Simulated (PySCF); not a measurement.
# Polarisability and C₆ of Fr (francium, neutral)

[Rn] 7s1, 2S determinant. All numbers are calculated (PySCF 2.14, the spin-free X2C one-electron Hamiltonian (Gaussian nucleus), in aug-cc-pVTZ-X2C). Coupled (time-dependent) response in atomic units; α is the mean over directions.

```json
{"method": "r2SCANh", "mean α (bohr³)": "366.6", "C₆ (like pair)": "6560", "S(−4)": "103100"}
```

S(−4) is the Cauchy moment in α(ω) = α(0) + S(−4) ω² + …

Reference α: 317.8 ± 2.4 bohr³ (recommended; Schwerdtfeger and Nagle, table of static dipole polarizabilities (2023 update)).

α(iu) at r2SCANh:

```
u (hartree)  α(iu) (bohr³)
          0          366.6
     0.0500          219.1
      0.100          107.6
      0.200          45.47
      0.300          28.99
      0.500          17.17
      0.750          10.93
       1.00          7.614
       1.50          4.326
       2.00          2.816
       3.00          1.491
       5.00         0.6281
```

A single London oscillator, α(iu) = α/(1 + u²/ω²), gives C₆ = (3/4) ω α². Matching the computed C₆ needs ω = 4 × 6560 / (3 × 366.6²) = 0.0651 hartree.

Spin-orbit coupling, which splits the p, d and f shells strongly at this Z, is absent.
